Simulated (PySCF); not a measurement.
Isomers of C2H9AsSi, mass 135.969 u with the commonest isotopes. Method used: PySCF, PBE0-D3(BJ)/def2-SVP geometry optimisation, gas phase. One conformer each, none proved a minimum here; rigid rotors.

Question: Order these by rotational constant B, largest first.
A. `[CH3:1][CH2:2][SiH2:3][AsH2:4]` with C1–C2–Si3–As4 57°, C2–Si3–As4–H 168° and 76°
B. `[CH3:1][SiH2:2][AsH:3][CH3:4]` with C1–Si2–As3–C4 75°
C. `[CH3:1][CH2:2][AsH:3][SiH3:4]` with C1–C2–As3–Si4 -72°
D. AsMe2(SiH3) (`C[As](C)[SiH3]`)
E. `[CH3:1][AsH:2][CH2:3][SiH3:4]` with C1–As2–C3–Si4 75°
F. `[SiH3:1][CH2:2][CH2:3][AsH2:4]` with Si1–C2–C3–As4 179°, C2–C3–As4–H 73° and 166°

Answer: D (2545 MHz), C (2492 MHz), B (1906 MHz), E (1762 MHz), A (1612 MHz), F (946.3 MHz).

Question: Order these by rotational constant C, largest first.
A. `[CH3:1][AsH:2][CH2:3][SiH3:4]` with C1–As2–C3–Si4 75°
B. `[CH3:1][CH2:2][SiH2:3][AsH2:4]` with C1–C2–Si3–As4 57°, C2–Si3–As4–H 168° and 76°
C. `[SiH3:1][CH2:2][CH2:3][AsH2:4]` with Si1–C2–C3–As4 179°, C2–C3–As4–H 73° and 166°
D. `C[As](C)[SiH3]` (AsMe2(SiH3))
E. `[CH3:1][CH2:2][AsH:3][SiH3:4]` with C1–C2–As3–Si4 -72°

Answer: D (2146 MHz), E (1708 MHz), A (1541 MHz), B (1357 MHz), C (927.8 MHz).

Question: Order these by dipole moment, smallest first.
A. AsMe2(SiH3) (`[SiH3][As](C)C`)
B. `[CH3:1][CH2:2][SiH2:3][AsH2:4]` with C1–C2–Si3–As4 57°, C2–Si3–As4–H 168° and 76°
C. `[SiH3:1][CH2:2][CH2:3][AsH2:4]` with Si1–C2–C3–As4 179°, C2–C3–As4–H 73° and 166°

Answer: C (0.43 D), B (1.03 D), A (1.15 D).

```json
{"SMILES": "[SiH3]CC[AsH2]", "point group": "–", "Ia (u·Å²)": "27.28", "Ib (u·Å²)": "534.06", "Ic (u·Å²)": "544.68", "κ": "-1.00", "μa (D)": "0.16", "μb (D)": "0.22", "μc (D)": "0.34"}
{"SMILES": "C[As](C)[SiH3]", "point group": "near Cs", "Ia (u·Å²)": "116.05", "Ib (u·Å²)": "198.60", "Ic (u·Å²)": "235.52", "κ": "-0.64", "μa (D)": "0.62", "μb (D)": "0.00", "μc (D)": "0.97"}
{"SMILES": "CC[AsH][SiH3]", "point group": "C1", "Ia (u·Å²)": "126.95", "Ib (u·Å²)": "202.79", "Ic (u·Å²)": "295.82", "κ": "-0.31", "μa (D)": "0.86", "μb (D)": "0.52", "μc (D)": "0.61"}
{"SMILES": "C[AsH]C[SiH3]", "point group": "C1", "Ia (u·Å²)": "80.62", "Ib (u·Å²)": "286.88", "Ic (u·Å²)": "327.90", "κ": "-0.91", "μa (D)": "0.22", "μb (D)": "0.38", "μc (D)": "1.06"}
{"SMILES": "C[SiH2][AsH]C", "point group": "C1", "Ia (u·Å²)": "92.03", "Ib (u·Å²)": "265.15", "Ic (u·Å²)": "299.46", "κ": "-0.89", "μa (D)": "0.42", "μb (D)": "1.10", "μc (D)": "0.13"}
{"SMILES": "CC[SiH2][AsH2]", "point group": "C1", "Ia (u·Å²)": "86.78", "Ib (u·Å²)": "313.43", "Ic (u·Å²)": "372.37", "κ": "-0.89", "μa (D)": "0.90", "μb (D)": "0.11", "μc (D)": "0.48"}
```

Time and hardware: 6 timed runs behind this (PBE0-D3(BJ)/def2-SVP geometry optimisation; inputs of 13 atoms) took 25 to 58 s of wall time each (median 35 s), on one thread of various Arm Neoverse processors. The hosts were shared with other jobs.
